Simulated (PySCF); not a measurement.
# A series of derivatives of OB(O)c1ccccn1

Parent skeleton `[OH:1][B:2]([OH:3])[c:4]1[cH:5][cH:6][cH:7][cH:8][n:9]1`; one hydrogen on atom 7 is replaced by X. Hydrogens on one atom are averaged.

[PySCF 2.14.0 with density-fitted response routines: geometry from PBE0-D3(BJ)/def2-SVP; GIAO PBE0/pcSseg-1 shieldings; non-relativistic Hamiltonian; isolated molecule; a single conformation; rapidly exchanging positions averaged]

Shifts are taken against calculated references (same method and geometry level): H2O for $^{17}$O (334.56 ppm); $^{11}$B (100.73 ppm) against BF3·OEt2; $^{13}$C (184.41 ppm), $^{1}$H (31.27 ppm) against TMS; $^{15}$N (265.67 ppm) against NH3.

Four derivatives gave (δ, ppm):
```tsv
compound	O1/O3	B2	C4	C5	C6	C7	C8	N9	H(C5)
1	115.6	25.6	159.0	130.3	144.7	143.0	157.6	365.9	7.28
2	117.1	26.2	156.7	131.3	135.0	140.8	152.7	389.7	7.18
3	110.3	26.0	148.5	134.9	121.5	147.3	138.2	364.0	7.79
4	112.8	26.1	158.6	133.5	141.5	139.3	154.6	359.7	7.96
```

Their substituents are Br, CH3, NH2, SH. Which is which?

Answers

1: X = Br (OB(O)c1ccc(Br)cn1); 2: X = SH (OB(O)c1ccc(S)cn1); 3: X = NH2 (Nc1ccc(B(O)O)nc1); 4: X = CH3 (Cc1ccc(B(O)O)nc1).

Experimental scales use liquid or dissolved standards, which lie at an offset from isolated H2O (liquid H2O: subtract about 36 ppm) and NH3 (liquid NH3: subtract about 20 ppm). Unscaled 15N shifts of sp2 nitrogen come out 20 to 40 ppm too high even then.

Spin–orbit coupling is absent, so the carbon bonded to Br is computed too deshielded.

Run times: 4 timed runs behind this (PBE0/pcSseg-1 NMR shielding; inputs of 15 to 18 atoms) took 33 to 86 s of wall time each, on one thread of Arm Neoverse N1 or Arm Neoverse V1. The hosts were shared with other jobs, which can slow a run.
